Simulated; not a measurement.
Fr2+, 85 electrons, occupied as [Xe] 4f14 5d9 6s2 6p5 6d1 (not the ground configuration).

Method: scalar-relativistic Kohn-Sham, r2SCAN, spin-polarised, spherical densities, finite nucleus; open shells are filled with parallel spins first (spin-orbit coupling, left out, can overturn this in heavy ions); meta-GGA in the generalised Kohn-Sham scheme; Fermi nuclear charge, rms radius 5.6951 fm; computed with a radial shooting solver on a logarithmic mesh with Libxc functionals.

Energy parts (hartree):
| part | energy |
|---|---|
| total | -24247.9053 |
| kinetic | 27895.0342 |
| electron-nucleus | -60808.8272 |
| Hartree | 9093.1663 |
| exchange-correlation | -427.2786 |

Orbitals (lengths in bohr, moments of r in powers of bohr; r(90%) holds 90 % of the orbital's charge):
| orbital | occ. | eigenvalue (hartree) | <1/r> | <r^4> | r(90%) |
|---|---|---|---|---|---|
| 1s up | 1 | -3728.423 | 111.3 | 2.627e-07 | 0.0273 |
| 1s down | 1 | -3728.422 | 111.3 | 2.627e-07 | 0.0273 |
| 2s up | 1 | -684.1592 | 26.23 | 0.00003692 | 0.0970 |
| 2s down | 1 | -684.1492 | 26.23 | 0.00003692 | 0.0970 |
| 2p up | 3 | -578.5972 | 22.50 | 0.00003198 | 0.0935 |
| 2p down | 3 | -578.5882 | 22.50 | 0.00003198 | 0.0935 |
| 3s up | 1 | -170.0094 | 9.714 | 0.001308 | 0.235 |
| 3s down | 1 | -170.0070 | 9.714 | 0.001308 | 0.235 |
| 3p up | 3 | -140.1406 | 8.648 | 0.001506 | 0.245 |
| 3p down | 3 | -140.1372 | 8.648 | 0.001506 | 0.244 |
| 3d up | 5 | -111.8727 | 8.063 | 0.001161 | 0.230 |
| 3d down | 5 | -111.8656 | 8.063 | 0.001161 | 0.230 |
| 4s up | 1 | -42.17638 | 4.207 | 0.02737 | 0.501 |
| 4s down | 1 | -42.16757 | 4.206 | 0.02738 | 0.501 |
| 4p up | 3 | -32.35947 | 3.751 | 0.03720 | 0.541 |
| 4p down | 3 | -32.35205 | 3.751 | 0.03719 | 0.541 |
| 4d up | 5 | -21.65546 | 3.382 | 0.04826 | 0.580 |
| 4d down | 5 | -21.64639 | 3.382 | 0.04821 | 0.580 |
| 4f up | 7 | -10.05664 | 3.019 | 0.06412 | 0.621 |
| 4f down | 7 | -10.04564 | 3.019 | 0.06385 | 0.620 |
| 5s up | 1 | -9.25421 | 1.837 | 0.5572 | 1.06 |
| 5s down | 1 | -9.20825 | 1.840 | 0.5557 | 1.06 |
| 5p up | 3 | -6.34238 | 1.594 | 0.9206 | 1.20 |
| 5p down | 3 | -6.29135 | 1.595 | 0.9191 | 1.20 |
| 5d up | 5 | -3.07586 | 1.293 | 2.151 | 1.49 |
| 5d down | 4 | -3.02325 | 1.294 | 2.147 | 1.49 |
| 6s up | 1 | -1.83111 | 0.7670 | 15.03 | 2.42 |
| 6s down | 1 | -1.77825 | 0.7692 | 14.91 | 2.42 |
| 6p up | 3 | -1.15094 | 0.6201 | 33.43 | 2.97 |
| 6p down | 2 | -1.09212 | 0.6240 | 32.86 | 2.95 |
| 6d up | 1 | -0.47970 | 0.4156 | 174.7 | 4.51 |
| 6d down | 0 | -0.40640 | 0.4165 | 193.5 | 4.62 |

The highest occupied level is 6d up at -13.053 eV. The density falls to 0.001 e/bohr^3 at r = 4.25 bohr. Summed over all electrons, <r^2> = 63.59 bohr^2, which gives a Langevin (diamagnetic) susceptibility term of -50.4 x 10^-6 cm^3/mol. Spin moment in Bohr magnetons: 3. The electron density at the nucleus is 4.457e+06 e/bohr^3 (large components only). The spin density at the nucleus is -16.56 e/bohr^3 (1s -1.32, 2s -3.79, 3s 1.91, 4s 8.03, 5s -15.37, 6s -6.02).

Cost: the calculation behind this needed 0.33 s of wall time on one thread (processor not recorded).
